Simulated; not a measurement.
Values are calculated unless marked as measured or tabulated.
Charge is removed step by step from the 6s down level of Ra+, starting from [Xe] 4f14 5d10 6s(up 1, down 1) 6p6 7s1. Level of theory: scalar-relativistic Kohn-Sham, BLYP, spin-polarised, spherical densities, finite nucleus; open shells are filled with parallel spins first (spin-orbit coupling, left out, can overturn this in heavy ions); Fermi nuclear charge, rms radius 5.7211 fm (a radial shooting solver on a logarithmic mesh with Libxc functionals).

| removed (e) | E - E(0) (eV) | eigenvalue (eV) | E minus straight line (eV) |
|---|---|---|---|
| 0 | 0.000 | -40.348 | 0.000 |
| 0.125 | 5.124 | -41.667 | -0.591 |
| 0.25 | 10.413 | -43.000 | -1.016 |
| 0.375 | 15.869 | -44.346 | -1.274 |
| 0.5 | 21.495 | -45.704 | -1.363 |
| 0.625 | 27.291 | -47.074 | -1.281 |
| 0.75 | 33.259 | -48.455 | -1.028 |
| 0.875 | 39.400 | -49.846 | -0.601 |
| 1 | 45.715 | -51.248 | 0.000 |

Removing the whole electron costs 45.715 eV by Delta-SCF, against 40.348 eV from minus the eigenvalue at the starting occupation. Slater's transition state (half an electron removed) gives 45.704 eV. Integrating minus the eigenvalue over the occupation (Janak's theorem) gives 45.735 eV. In this scalar-relativistic scheme the density is built from large components alone, so the theorem holds only approximately. The mean slope of the eigenvalue, de/dn, is 10.9 eV per electron.

Timing: 9 timed runs behind this took 0.25 to 0.26 s of wall time each (median 0.25 s), on one thread (processor not recorded).
